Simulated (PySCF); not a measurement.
NICS in rings of unrelated molecules.

NICS = −σ at a ghost point: NICS(0) at the centroid of the ring atoms, NICS(1) 1 Å to either side along the normal of their mean plane, zz for the tensor component along that normal. Level: GIAO PBE0/pcSseg-1 (PySCF, non-relativistic, gas phase) on the PBE0-D3(BJ)/def2-SVP geometries, one conformer each. Atom numbers follow the mapped SMILES.

Problem. Order these rings by mean NICS(1)zz, lowest (most negative) first (ppm).
A. ring N3–C4–C5–C6–C7 in `[CH2:1]=[CH:2][N:3]1[CH2:4][CH2:5][CH2:6][CH2:7]1`
B. ring C4–C5–C6–C7–N8–C9 in `[CH3:1][C:2](=[S:3])[c:4]1[cH:5][cH:6][cH:7][n:8][cH:9]1`
C. ring B3–C4–C5–C6–C7–C8–C9 in `[SiH3:1][O:2][B:3]1[CH:4]=[CH:5][CH:6]=[CH:7][CH:8]=[CH:9]1`
D. ring C1–C2–C3–N4–C5–C6 in `[cH:1]1[cH:2][cH:3][nH+:4][cH:5][cH:6]1` (charge +1)
E. ring C5–C6–C7 in `[Cl:1][CH2:2][CH2:3][O:4][CH:5]1[CH2:6][CH2:7]1`
F. ring C5–C6–C7–C8–S9 in `[CH:1]1=[CH:2][SiH2:3][C:4]([c:5]2[cH:6][cH:7][cH:8][s:9]2)=[CH:10]1`
G. ring C3–C4–C5–C6–C7–N8 in `[CH3:1][S:2][c:3]1[cH:4][cH:5][cH:6][cH:7][n:8]1`

Solution. D (-27.6), B (-25.7), G (-24.6), F (-22.5), E (-20.1), C (-13.6), A (-3.8).

```json
{"SMILES": "c1cc[nH+]cc1", "ring": "6-membered ring with N; formal bonds all aromatic", "NICS(0)": "-8.0", "NICS(1)": "-10.7", "NICS(1)zz": "-27.6", "HOMA": "0.99", "rms pucker (Å)": "0.00", "ring atoms with four or more neighbours": "0"}
{"SMILES": "CC(=S)c1cccnc1", "ring": "6-membered ring with N; formal bonds all aromatic", "NICS(0)": "-6.5", "NICS(1)": "-10.6", "NICS(1)zz": "-25.7", "HOMA": "0.97", "rms pucker (Å)": "0.00", "ring atoms with four or more neighbours": "0"}
{"SMILES": "CSc1ccccn1", "ring": "6-membered ring with N; formal bonds all aromatic", "NICS(0)": "-6.2", "NICS(1)": "-10.1", "NICS(1)zz": "-24.6", "HOMA": "0.98", "rms pucker (Å)": "0.00", "ring atoms with four or more neighbours": "0"}
{"SMILES": "C1=C[SiH2]C(c2cccs2)=C1", "ring": "5-membered ring with S; formal bonds all aromatic", "NICS(0)": "-11.0", "NICS(1)": "-10.1", "NICS(1)zz": "-22.5", "HOMA": "0.83", "rms pucker (Å)": "0.00", "ring atoms with four or more neighbours": "0"}
{"SMILES": "ClCCOC1CC1", "ring": "3-membered carbocycle; formal bonds all single", "NICS(0)": "-40.0", "NICS(1)": "-8.5", "NICS(1)zz": "-20.1", "HOMA": "–", "rms pucker (Å)": "0.00", "ring atoms with four or more neighbours": "3"}
{"SMILES": "[SiH3]OB1C=CC=CC=C1", "ring": "7-membered ring with B; formal bonds 3 double, 4 single", "NICS(0)": "-2.2", "NICS(1)": "-5.5", "NICS(1)zz": "-13.6", "HOMA": "–", "rms pucker (Å)": "0.00", "ring atoms with four or more neighbours": "0"}
{"SMILES": "C=CN1CCCC1", "ring": "5-membered ring with N; formal bonds all single", "NICS(0)": "-7.2", "NICS(1)": "-3.5", "NICS(1)zz": "-3.8", "HOMA": "–", "rms pucker (Å)": "0.17", "ring atoms with four or more neighbours": "4"}
```

NICS(0) gives another order. The isotropic NICS(1) ties some rings at the printed digit and otherwise keeps the order. Over the 4 rings with a HOMA value its correlation coefficient with NICS(1)zz is -0.85. HOMA uses Krygowski's 1993 parameters; it is left out where a ring has a four-coordinate atom, a triple bond, no multiple bond or a kind of bond without parameters. NICS(1) and NICS(1)zz are means over the two faces.

Timing: 7 timed runs behind this (PBE0/pcSseg-1 NMR shielding; inputs of 12 to 18 atoms) took 11 to 75 s of wall time each (median 24 s), on one thread of various Arm Neoverse and Intel Xeon processors (where recorded). Some machines were shared, so the times are rough.
